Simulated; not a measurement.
Two structures of C2H7BS, closed shell, reached by relaxing down either side of one saddle point (PBE0-D4/def2-TZVP). Energies are electronic, without zero-point energy. Program: an electronic-structure code. Basis: def2-TZVPP and def2-QZVPP. Cores are frozen in the correlated methods. Extrapolation: Hartree–Fock as exp(−7.88 √X), correlation as X^−2.97. First:

B1  (-0.236, -0.247, -0.051)
C2  (1.318, -0.174, 0.137)
S3  (-1.105, -1.806, -0.256)
H4  (-0.051, -2.640, -0.235)
C5  (-1.118, 1.049, -0.051)
H6  (1.861, -1.082, -0.131)
H7  (1.747, 0.667, -0.415)
H8  (1.524, 0.029, 1.196)
H9  (-2.196, 0.877, -0.035)
H10  (-0.888, 1.632, -0.952)
H11  (-0.857, 1.695, 0.793)
(Å)

Second:

| atom | x (Å) | y (Å) | z (Å) |
| --- | --- | --- | --- |
| B1 | -1.8000 | -0.5001 | -0.2503 |
| C2 | 1.9458 | -0.5007 | 0.1642 |
| S3 | -2.1030 | -2.0681 | -0.4441 |
| H4 | 1.1705 | -1.2489 | 0.0009 |
| C5 | -1.5143 | 0.9853 | -0.0669 |
| H6 | 2.9178 | -0.9905 | 0.2136 |
| H7 | 1.9450 | 0.2139 | -0.6590 |
| H8 | 1.7589 | 0.0223 | 1.1021 |
| H9 | -2.4402 | 1.5657 | -0.0958 |
| H10 | -0.8555 | 1.3523 | -0.8580 |
| H11 | -1.0251 | 1.1687 | 0.8932 |

Which bonds change from the first to the second?

C₂H₇BS ([CH3][B]([CH3])[SH]) → CH₃BS ([CH3][B][S]) + CH₄; bonds formed: C2–H4; bonds broken: B1–C2, S3–H4.

Give the saddle point's structure and its height above each. (An estimate is asked for; the value comes from the calculation.)

By the calculation: 2.365 eV above the first and 2.033 eV above the second (CCSD(T) at an estimated basis limit (MP2 extrapolated from triple and quadruple zeta, plus CCSD(T) − MP2 in triple zeta)).
| atom | x (Å) | y (Å) | z (Å) |
| --- | --- | --- | --- |
| B1 | -0.5341 | -0.4446 | -0.1036 |
| C2 | 1.2592 | -0.3931 | 0.1021 |
| S3 | -1.1974 | -2.0184 | -0.3406 |
| H4 | 0.4280 | -1.4087 | -0.1021 |
| C5 | -1.0922 | 1.0103 | -0.0188 |
| H6 | 1.9640 | -1.2360 | 0.0869 |
| H7 | 1.5354 | 0.2806 | -0.7070 |
| H8 | 1.3349 | 0.0802 | 1.0795 |
| H9 | -2.1776 | 0.9962 | -0.1260 |
| H10 | -0.6761 | 1.6475 | -0.8059 |
| H11 | -0.8443 | 1.4860 | 0.9355 |

The T1 diagnostic stays at or below 0.016. The end structure is not quite a true minimum (one mode of 26i cm⁻¹).

Labels in which every atom is bracketed show which atoms are joined, not bond orders.

For scale, one of the runs: CCSD(T)/def2-TZVPP, 233 basis functions, launched by `dft run in.yaml --threads 4 --pin off --events-out ev --progress --plain --max-ram 9574MiB`. Hardware: 4 CPU threads of an Arm Neoverse V1, shared host. Wall time 75 s; peak host memory 4.1 GiB.
